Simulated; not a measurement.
Results of a calculation; reference values are marked as such.
Orbital eigenvalues (eV) of the radon ion Rn3+, [Hg] 6p3, at several levels of relativity; Dirac values are averaged over j with weights 2j + 1. Spin-unpolarised spherical Kohn-Sham, BLYP, point nucleus unless stated (finite: rms radius 5.6915 fm), a radial shooting solver on a logarithmic mesh with Libxc functionals. A level marked "c x" has the speed of light scaled by that factor and shares open shells by 2j + 1; other Dirac levels either fill j = l - 1/2 first or share by 2j + 1.

| shell | non-rel. | Dirac, 2j+1 shares | Dirac, c x 1.5 | Dirac, c x 5 | change of magnitude, last against first (%) |
|---|---|---|---|---|---|
| 3d | -2941.1 | -2914.7 | -2931.8 | -2940.4 | -0.02 |
| 4s | -881.43 | -1077.8 | -955.97 | -887.51 | +0.69 |
| 4p | -768.81 | -837.69 | -795.99 | -771.08 | +0.30 |
| 4d | -559.89 | -548.79 | -555.62 | -559.54 | -0.06 |
| 4f | -273.81 | -246.91 | -262.30 | -272.80 | -0.37 |
| 5s | -190.61 | -231.99 | -206.15 | -191.87 | +0.66 |
| 5p | -150.20 | -160.90 | -154.32 | -150.54 | +0.23 |
| 5d | -81.995 | -76.833 | -79.851 | -81.810 | -0.23 |
| 6s | -44.311 | -50.670 | -46.677 | -44.502 | +0.43 |
| 6p | -33.897 | -34.773 | -34.217 | -33.923 | +0.08 |
| 7s (empty) | -17.016 | -18.508 | -17.585 | -17.062 | +0.27 |
| 5f (empty) | -17.011 | -14.623 | -15.900 | -16.908 | -0.61 |

Timing: 4 timed runs behind this needed 0.13 to 0.19 s of wall time each, on one thread of Arm Neoverse V2. The hosts were shared with other jobs.
